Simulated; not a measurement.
```yaml
crystal:
  periodic: [false, false, false]
  atoms:
    - {symbol: Cu, position_ang: [0.119771, 0.050387, -2.155866]}
    - {symbol: N, position_ang: [0.117778, 0.052095, -0.331375]}
    - {symbol: C, position_ang: [0.120641, 0.056169, 0.842337]}
    - {symbol: C, position_ang: [0.130459, 0.065573, 2.292500]}
    - {symbol: H, position_ang: [1.036363, 0.586079, 2.664458]}
    - {symbol: H, position_ang: [0.132052, -0.970083, 2.689844]}
    - {symbol: H, position_ang: [-0.763326, 0.592704, 2.684489]}
    - {symbol: S, position_ang: [0.170457, 0.072477, -4.297006]}
    - {symbol: H, position_ang: [-1.064186, -0.505391, -4.389383]}
basis:
  gaussian: {orbitals: "6-31G*", point_charges: [{charge: 1.00, position_ang: [3.819, -0.428, -0.303]}]}
hamiltonian: {xc: {name: B3LYP}}
output: {forces: true}
```

```sh
$ dft run in.yaml --threads 4 --pin off --events-out ev --progress --plain --max-ram 3916MiB
```

Output, abridged:

```
Functional definition: B3LYP
1046 factors; integrals over basis functions are off by at most 1.1e-3 eV
mean field evaluation 1: about -59091.3167 eV, gradient 6.4e1 eV
mean field evaluation 2: about -58337.4900 eV, gradient 5.8e2 eV
mean field evaluation 4: about -59097.3659 eV, gradient 3.7e1 eV
mean field evaluation 8: about -59099.4044 eV, gradient 5.7e-1 eV
mean field evaluation 16: about -59099.6422 eV, gradient 1.2e-3 eV
mean field -59099.64223859 eV, -2171.8717930919 hartree, gradient 2.9e-5 eV, S^2 0.000000; 0 other end points of the search recorded, 0 dependent functions left out
reference -59099.64249313 eV, -2171.8718024460 hartree; 34, 34 occupied and 74, 74 virtual orbitals, 1046 factors
Total energy: -59099.64249313 eV, -2171.8718024460 hartree
Atom 0 at     0.119771     0.050387    -2.155866 Å, force     0.002960     0.019042     0.553231 eV/Å
Atom 1 at     0.117778     0.052095    -0.331375 Å, force     0.237830     0.010829     0.253868 eV/Å
Atom 2 at     0.120641     0.056169     0.842337 Å, force    -0.092078     0.000264    -1.380554 eV/Å
Atom 3 at     0.130459     0.065573     2.292500 Å, force    -0.015712    -0.034791     0.594885 eV/Å
Atom 4 at     1.036363     0.586079     2.664458 Å, force    -0.403559    -0.146881    -0.087161 eV/Å
Atom 5 at     0.132052    -0.970083     2.689844 Å, force    -0.052819     0.402999    -0.159106 eV/Å
Atom 6 at    -0.763326     0.592704     2.684489 Å, force     0.361326    -0.201079    -0.167189 eV/Å
Atom 7 at     0.170457     0.072477    -4.297006 Å, force    -0.199320    -0.120663     0.739199 eV/Å
Atom 8 at    -1.064186    -0.505391    -4.389383 Å, force     0.262104     0.075759    -0.095581 eV/Å
Dipole moment:    -0.500559    -0.026017     1.832902 e Å
```

Run time 1.9 s (4 threads of Arm Neoverse V2 on a shared host).

The 6-31G sets use Cartesian d functions. B3LYP takes the VWN-RPA correlation.
